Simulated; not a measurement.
Question: These are the eigenvalues of the occupied orbitals of an atom or ion with whole-number occupations (hartree). Method: scalar-relativistic Kohn-Sham, LDA (Slater exchange, Perdew-Wang correlation), spin-polarised, spherical densities, point nucleus; computed with a radial shooting solver on a logarithmic mesh with Libxc functionals.

| orbital | eigenvalue |
|---|---|
| 1s up | -3524.324 |
| 1s down | -3524.322 |
| 2s up | -639.8876 |
| 2s down | -639.8867 |
| 2p up | -544.4246 |
| 2p down | -544.4232 |
| 3s up | -156.9600 |
| 3s down | -156.9588 |
| 3p up | -129.8900 |
| 3p down | -129.8886 |
| 3d up | -103.5485 |
| 3d down | -103.5473 |
| 4s up | -37.79512 |
| 4s down | -37.79319 |
| 4p up | -28.93081 |
| 4p down | -28.92872 |
| 4d up | -19.07330 |
| 4d down | -19.07101 |
| 4f up | -8.28101 |
| 4f down | -8.27852 |
| 5s up | -7.97832 |
| 5s down | -7.97307 |
| 5p up | -5.41048 |
| 5p down | -5.40435 |
| 5d up | -2.56883 |
| 5d down | -2.55587 |
| 6s up | -1.77366 |
| 6s down | -1.72533 |
| 6p up | -1.22350 |

Which element is it, and in what charge state? The configuration may be excited. Open shells, if any, are filled with parallel spins first.

Answer: Z = 85, astatine, charge +3: At3+ in [Hg] 6p2. The list shows which subshells hold electrons but not how many an open one holds; the 1s level, -3524.3 hartree, gives Z - s = 84.0 by -(Z - s)^2/2, which with screening and relativity narrows Z to a few neighbours, and the depths of the outer levels then fix element, charge and occupations together.

Cost: the run behind this needed 0.35 s of wall time on one thread (processor not recorded).
